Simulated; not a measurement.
Neutral dubnium, 105 electrons, occupied as [Rn] 5f14 6d3 7s2 (the NIST ground configuration). All-electron calculation, scalar-relativistic Kohn-Sham, r2SCAN, spin-polarised, spherical densities, finite nucleus; open shells are filled with parallel spins first (spin-orbit coupling, left out, can overturn this in heavy ions); meta-GGA in the generalised Kohn-Sham scheme; Fermi nuclear charge, rms radius 5.96 fm (estimated from 0.836 A^(1/3) + 0.57 fm). Program: a radial shooting solver on a logarithmic mesh with Libxc functionals.

Local quantities along the radius. ELF = 1/(1 + alpha^2) is the electron localisation function; alpha = (tau - tau_W)/tau_unif compares the Pauli kinetic energy density with that of the uniform gas (summed over spins); r v_xc is r times the local exchange-correlation potential of spin up (hartree bohr, multiplicative part alone); 4 pi r^2 rho is in e/bohr. tau is taken from the large components.

| r (bohr) | ELF | alpha | r v_xc | 4 pi r^2 rho |
|---|---|---|---|---|
| 0.0007707 | 1.000 | 0.01599 | -0.1915 | 34.36 |
| 0.0009044 | 1.000 | 0.01768 | -0.2077 | 41.17 |
| 0.001061 | 1.000 | 0.01975 | -0.2259 | 49.05 |
| 0.001236 | 1.000 | 0.02217 | -0.2452 | 57.57 |
| 0.00145 | 0.999 | 0.02534 | -0.2676 | 67.65 |
| 0.001702 | 0.999 | 0.02941 | -0.2923 | 78.83 |
| 0.001997 | 0.999 | 0.03469 | -0.3193 | 90.94 |
| 0.002343 | 0.998 | 0.04171 | -0.3484 | 103.7 |
| 0.00275 | 0.997 | 0.05125 | -0.3796 | 116.7 |
| 0.003227 | 0.996 | 0.06454 | -0.4127 | 129.4 |
| 0.003787 | 0.993 | 0.08355 | -0.4476 | 140.9 |
| 0.004444 | 0.988 | 0.1115 | -0.4845 | 150.5 |
| 0.005215 | 0.977 | 0.1539 | -0.5236 | 157.0 |
| 0.006071 | 0.956 | 0.2156 | -0.5629 | 159.9 |
| 0.007124 | 0.909 | 0.3170 | -0.6030 | 158.9 |
| 0.008361 | 0.815 | 0.4758 | -0.6251 | 154.3 |
| 0.009811 | 0.663 | 0.7126 | -0.5985 | 147.4 |
| 0.01151 | 0.490 | 1.020 | -0.5482 | 140.4 |
| 0.01351 | 0.369 | 1.308 | -0.5666 | 136.8 |
| 0.01586 | 0.335 | 1.408 | -0.6613 | 139.6 |
| 0.01861 | 0.391 | 1.248 | -0.6932 | 150.9 |
| 0.02184 | 0.518 | 0.9643 | -0.8091 | 169.8 |
| 0.02562 | 0.654 | 0.7269 | -0.9283 | 191.9 |
| 0.03007 | 0.737 | 0.5979 | -1.011 | 209.6 |
| 0.03501 | 0.748 | 0.5812 | -1.061 | 215.4 |
| 0.04108 | 0.677 | 0.6905 | -1.083 | 206.7 |
| 0.04821 | 0.520 | 0.9605 | -1.039 | 188.2 |
| 0.05657 | 0.373 | 1.295 | -1.016 | 172.5 |
| 0.06639 | 0.363 | 1.324 | -1.013 | 172.7 |
| 0.07791 | 0.498 | 1.003 | -1.280 | 189.9 |
| 0.09143 | 0.653 | 0.7296 | -1.462 | 209.2 |
| 0.1073 | 0.697 | 0.6597 | -1.543 | 209.3 |
| 0.1259 | 0.592 | 0.8306 | -1.468 | 183.7 |
| 0.1478 | 0.388 | 1.256 | -1.325 | 151.6 |
| 0.172 | 0.335 | 1.409 | -1.268 | 139.8 |
| 0.2019 | 0.503 | 0.9937 | -1.636 | 151.3 |
| 0.2369 | 0.679 | 0.6881 | -1.848 | 162.1 |
| 0.278 | 0.699 | 0.6564 | -1.845 | 145.6 |
| 0.3262 | 0.546 | 0.9113 | -1.626 | 106.5 |
| 0.3828 | 0.318 | 1.466 | -1.403 | 72.53 |
| 0.4492 | 0.336 | 1.407 | -1.347 | 60.55 |
| 0.5272 | 0.561 | 0.8851 | -1.714 | 61.69 |
| 0.6186 | 0.645 | 0.7411 | -1.808 | 59.28 |
| 0.726 | 0.586 | 0.8397 | -1.704 | 49.00 |
| 0.852 | 0.495 | 1.010 | -1.587 | 36.61 |
| 0.9918 | 0.462 | 1.080 | -1.521 | 27.09 |
| 1.164 | 0.486 | 1.028 | -1.478 | 19.60 |
| 1.366 | 0.504 | 0.9927 | -1.418 | 13.61 |
| 1.603 | 0.459 | 1.086 | -1.322 | 8.814 |
| 1.881 | 0.368 | 1.310 | -1.217 | 5.456 |
| 2.207 | 0.310 | 1.492 | -1.142 | 3.451 |
| 2.59 | 0.333 | 1.414 | -1.091 | 2.329 |
| 3.04 | 0.415 | 1.188 | -0.9998 | 1.611 |
| 3.567 | 0.455 | 1.094 | -0.8925 | 1.050 |
| 4.186 | 0.396 | 1.234 | -0.7507 | 0.6028 |
| 4.873 | 0.263 | 1.673 | -0.5597 | 0.3040 |
| 5.719 | 0.111 | 2.825 | -0.4123 | 0.1217 |
| 6.711 | 0.029 | 5.798 | -0.3291 | 0.03915 |
| 7.876 | 0.005 | 14.43 | -0.2196 | 0.009906 |
| 9.242 | 0.001 | 43.33 | -0.1264 | 0.001937 |
| 10.85 | 0.000 | 155.4 | -0.06250 | 0.0002881 |

On this mesh the ELF has minima near r = 0.016, 0.066, 0.17, 0.38, 2.2 bohr, which separate the shells, and maxima near 0.035 (0.75), 0.11 (0.70), 0.28 (0.70), 0.62 (0.65), 1.4 (0.50), 3.6 (0.46).

Self-consistent cycle (total energy in hartree, residual of the potential): 1: -39445.08662, 1e+01; 2: -39451.99179, 8e+00; 3: -39453.04091, 2e+00; 4: -39453.04685, 2e-01; 5: -39453.15956, 9e-03; 6: -39453.16127, 1e-02; 7: -39453.16331, 4e-03; 8: -39453.16332, 1e-03; 9: -39453.16336, 3e-04; 10: -39453.16335, 1e-04; 11: -39453.16335, 4e-06.

Timing: the run behind this needed 0.43 s of wall time on one thread (processor not recorded).
